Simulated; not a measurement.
[Mo(1,7-C2B9H11)(CO)3]2- (C₅H₁₁B₉MoO₃²⁻), relaxed as a singlet with RKS r2SCAN-D4/def2-SVP, starting from the GFN2-xTB (ALPB water) geometry. Force threshold 0.03 eV/Å.

In the def2 sets Mo takes a core potential; there is no spin–orbit coupling. A multiply charged anion in the gas phase is held together partly by the finite basis. The highest occupied level of the charge -2 singlet lies above zero (up to 2.47 eV). The electron is either unbound and held by the finite basis, or the level is raised by self-interaction error.

Start:

Cartesian coordinates in Å:
```
B -0.626 2.372 -0.702
B -1.619 0.963 -1.066
B -1.455 1.496 0.582
B 1.057 1.804 -0.687
B -1.345 -0.236 0.212
B 0.194 2.002 0.814
B 1.053 0.031 -1.025
B 1.217 0.558 0.610
B -0.072 1.146 -1.841
C -0.299 0.430 1.282
C -0.547 -0.376 -1.216
C 1.404 -2.416 1.919
C 1.392 -3.085 -0.297
C -0.562 -3.140 0.938
Mo 0.469 -1.615 0.473
O 1.930 -3.058 2.770
O 1.917 -4.092 -0.647
O -1.072 -4.168 1.245
H -0.438 0.329 2.379
H -0.879 -1.084 -2.004
H -0.936 3.479 -1.028
H -2.639 0.927 -1.700
H -2.341 1.893 1.290
H 1.989 2.497 -1.004
H -2.336 -0.894 0.521
H 0.461 2.778 1.694
H 1.890 -0.407 -1.821
H 2.206 0.614 1.348
H -0.013 1.253 -3.038
```

```
step  energy (eV)  largest force component (eV/Å)  SCF passes
   1  -19434.6569                           2.315          24
   2  -19435.3030                           0.582          30
   3  -19435.4261                           0.702          31
   4  -19435.4703                           0.422          23
   5  -19435.4856                           0.211          23
   6  -19435.4878                           0.030          23
```

Force components are those of the run's own axes.

End:

```xyz
29

B    -0.602    2.325   -0.690
B    -1.627    0.921   -1.076
B    -1.473    1.460    0.599
B     1.090    1.749   -0.661
B    -1.385   -0.283    0.220
B     0.207    1.971    0.857
B     1.090   -0.013   -1.031
B     1.245    0.530    0.653
B    -0.043    1.101   -1.857
C    -0.323    0.415    1.302
C    -0.556   -0.395   -1.227
C     1.543   -2.338    2.052
C     1.460   -3.113   -0.489
C    -0.763   -3.194    1.000
Mo    0.492   -1.800    0.533
O     2.189   -2.641    2.998
O     2.056   -3.904   -1.139
O    -1.561   -4.027    1.274
H    -0.468    0.296    2.379
H    -0.872   -1.106   -1.995
H    -0.916    3.449   -1.022
H    -2.656    0.953   -1.714
H    -2.382    1.911    1.261
H     2.010    2.475   -0.979
H    -2.360   -0.930    0.517
H     0.453    2.797    1.710
H     1.924   -0.447   -1.796
H     2.216    0.571    1.377
H     0.013    1.268   -3.056
```

By distances, no bond broke or formed. The bond that changes most is C11–Mo15, from 2.33 to 2.48 Å (atoms count from 1).

No frequencies were taken in this run, so the end may be a saddle point.

Hardware: 2 threads of AMD EPYC 7R13 on a shared host and a share (18 GiB) of an NVIDIA H100 80GB HBM3. Wall time 22 s, peak host memory 1.1 GiB.
